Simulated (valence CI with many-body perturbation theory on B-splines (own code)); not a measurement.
## Fl CVIII: key properties

Method: relativistic CI+MBPT: five valence electrons over a frozen Dirac-Fock core [He], radial functions for each j: 9 s, 9 p, 8 d, 6 f, 3 g, 1 h, with the one-electron correlation potential Σ1 (screened to all orders), the two-electron term Σ2, the three-electron term Σ3, Breit, model QED; selected single and double excitations, second order for the rest (own B-spline code, finite nucleus).

The last digits are not significant, and no measured levels were compared; by estimate large intervals hold to a few tenths of a per cent, small ones and those within an open d or f shell to about a per cent. Among the levels kept, up to 1800 cm⁻¹ of a level comes from second order outside the variational space, and about a tenth of that is noise between levels of different J, which matters for small intervals. The start configuration was taken from a lighter ion of the sequence.

Levels are named by their leading jj configuration (3d3/2^4 stands for four electrons in 3d with j = 3/2), which in mixed levels can hold well under half, so a name can repeat and another be missing.

Rates and lifetimes use the calculated energies. Strong lines usually hold to 10 to 20 %, long lifetimes can be off by a factor of two.

Q: What is the ground level?

A: (2s^2 2p1/2^2 2p3/2) J=3/2, composition 50 % 2s²2p³ ²P° + 28 % 2s²2p³ ²D° + 22 % 2s²2p³ ⁴S°, g = 1.247.

Q: What are the static dipole polarisabilities of the lowest levels?

A: (2s^2 2p1/2^2 2p3/2) J=3/2 4.24e-06 (tensor 4.3e-07) bohr³, of which the core gives 1.98e-08.

Q: What is the ionisation energy?

A: 42190 eV.

Q: How well does LS coupling describe the low levels?

A: Among the lowest 20 levels the leading LS term, summed over configurations, holds 61 % on average. For single configurations the figures are 61 % in LS and 100 % in jj coupling. Terms mix most in the J = 3/2 level at 188230 × 10³ cm⁻¹, where the leading one holds 37 %.

Q: Among levels below 286200 × 10³ cm⁻¹, which E1 lines absorb most strongly from the ground level?

A: to (2s^2 2p1/2^2 3d5/2) J=5/2 at 0.05124 nm, f = 0.522; to (2s 2p1/2^2 2p3/2^2) J=3/2 at 0.09434 nm, f = 0.316; to (2s 2p1/2^2 2p3/2 3p1/2) J=5/2 at 0.03800 nm, f = 0.138.

Q: Where does the other parity begin?

A: At (2s 2p1/2^2 2p3/2^2) J=5/2, 104280 × 10³ cm⁻¹.

Time and hardware: the calculation behind this took 5.1 min of wall time on one thread of Arm Neoverse N1. The host was shared, so the time is rough.
